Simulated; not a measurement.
Reactions of `[CH3][AlH][TeH]`.

Isolated molecules relaxed with PBE0-D4/def2-TZVP; ΔE leaves out vibrations. CBS: MP2 limit from def2 TZ/QZ plus the TZ coupled-cluster correction, frozen cores. This one scheme is used for every species. Elements past krypton have def2 core potentials. For Sn, Te outer-core shells are correlated without core-valence functions, which leaves a few kJ/mol of doubt a bond. One conformer a species, not always the lowest.

```tsv
reaction	CCSD(T)/CBS(def2) (kcal/mol)
`[CH3][AlH][TeH]` + `O=C=CO` → `O=C=C[TeH]` + `[CH3][AlH][OH]`	-30.3
`[CH3][AlH][TeH]` + `C=N[SiH2]N[SiH3]` → `[SiH3][NH][AlH][TeH]` + `C=N[SiH2]C`	-8.5
`[CH3][AlH][TeH]` + `[SiH3]N[SiH3]` → `[CH3][AlH][N]([SiH3])[SiH3]` + H₂Te	4.5
`[CH3][AlH][TeH]` + `O[SiH](O)S` → `O[Si](O)(S)[TeH]` + `[CH3][AlH2]`	?
`[CH3][AlH][TeH]` + PH₃ → `P[TeH]` + `[CH3][AlH2]`	24.1
`[CH3][AlH][TeH]` + `N=C([SiH3])S` → `N=C([SiH3])[TeH]` + `[CH3][AlH][SH]`	?
`[CH3][AlH][TeH]` + `O[SiH2]O` → `[CH3][AlH][O][SiH2]O` + H₂Te	-8.5
`[CH3][AlH][TeH]` + `[SiH3][NH][SnH3]` → `[CH3][AlH][Te][SiH3]` + `[NH2][SnH3]`	-1.4
`[CH3][AlH][TeH]` + `OBO` → `OB(O)[TeH]` + `[CH3][AlH2]`	?
`[CH3][AlH][TeH]` + `[SiH3]C#CS` → `SC#C[TeH]` + `[CH3][AlH][SiH3]`	43.9
```

(1) Fill in the missing values. (An estimate is asked.)

Largest T1 diagnostic: 0.016, for `O=C=CO`.

Answers

(1) The program gave: `[CH3][AlH][TeH]` + `O[SiH](O)S` → `O[Si](O)(S)[TeH]` + `[CH3][AlH2]`: +16.6 kcal/mol; `[CH3][AlH][TeH]` + `N=C([SiH3])S` → `N=C([SiH3])[TeH]` + `[CH3][AlH][SH]`: +0.1 kcal/mol; `[CH3][AlH][TeH]` + `OBO` → `OB(O)[TeH]` + `[CH3][AlH2]`: +24.7 kcal/mol.

Wall-clock times of runs on species here (3 to 15 atoms): PBE0-D4/def2-TZVP relaxation (28 runs), 1.4 s to 2.5 min each on 2 to 4 threads, plus one NVIDIA H100 GPU for one of the runs; PBE0-D4/def2-TZVP vibrational analysis (23 runs), 1.5 s to 3.5 min each on 2 to 4 threads. They ran on various AMD EPYC, Arm Neoverse and Intel Xeon processors (where recorded). Some hosts and some GPUs were shared with other jobs. The program was a development build.
